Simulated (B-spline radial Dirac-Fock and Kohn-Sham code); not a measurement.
## Run log: Mt

ΔSCF core binding energies without Breit or QED terms, calculated with a radial B-spline solver. Keys: rel is the Hamiltonian (dirac, or spin-free x2c and nr, where L3 and M5 stand for the whole 2p and 3d shells), method is hf or an exchange,correlation pair (spin-unpolarised, also for the hole states), nuc the nuclear model, radius_factor scales its radius, rmax is the box in bohr, h the logarithmic mesh step, order the B-spline order, points the quadrature points per cell, c_factor scales the speed of light, and damp, ndamp, maxit and tol steer the iteration. The run stops when the commutator error falls below 10·tol·max(1, Z/10), or the numerical noise floor, and the energy has settled to about 1e-8 Ha; the virial ratio is −V/T.

Input (task.json):

```json
{"items": [{"Z": 109, "q": 0, "cfg": [[1, 0, 2], [2, 0, 2], [2, 1, 6], [3, 0, 2], [3, 1, 6], [3, 2, 10], [4, 0, 2], [4, 1, 6], [4, 2, 10], [4, 3, 14], [5, 0, 2], [5, 1, 6], [5, 2, 10], [5, 3, 14], [6, 0, 2], [6, 1, 6], [6, 2, 7], [7, 0, 2]], "A": 277, "rrms": 6.0196, "do": "settings", "holes": ["K", "L3", "M5"],
  "settings": [{"rel": "dirac", "method": "hf", "nuc": "fermi", "radius_factor": 1.0, "rmax": 5.0, "h": 0.3, "order": 8, "points": 10, "c_factor": 1.0, "maxit": 55, "damp": 0.5, "ndamp": 3, "tol": 1e-08}]}]}
```

Command: `python xray2_run.py task.json out`

Ground-state iterations:

```
iter   energy (Ha)        error
   1   -43918.70973421  7.83e+00
   2   -43924.16755893  4.99e-01
   3   -43925.52623065  1.57e-01
   4   -43925.54998779  6.79e-02
   5   -43925.55354623  1.11e-02
   6   -43925.55379780  1.38e-03
   7   -43925.55380588  9.11e-05
   8   -43925.55380601  2.15e-05
   9   -43925.55380601  1.14e-05
  10   -43925.55380601  9.76e-07
```

The ground state converged in 10 iterations, with total energy -43925.55381 Ha, virial ratio 1.72251 and highest orbital energy -7.56 eV. ΔSCF binding energies: K (1s) 178676.0 eV, L3 (2p3/2) 25642.8 eV, M5 (3d5/2) 5743.0 eV.

Problem. One setting is unsound. Which, and why?

Solution. rmax squeezes the outer orbitals. With the default settings (Dirac Hartree-Fock): The ground state converged in 10 iterations, with total energy -43925.67539 Ha, virial ratio 1.72252 and highest orbital energy -9.55 eV. ΔSCF binding energies: K (1s) 178677.9 eV, L3 (2p3/2) 25644.6 eV, M5 (3d5/2) 5744.8 eV.
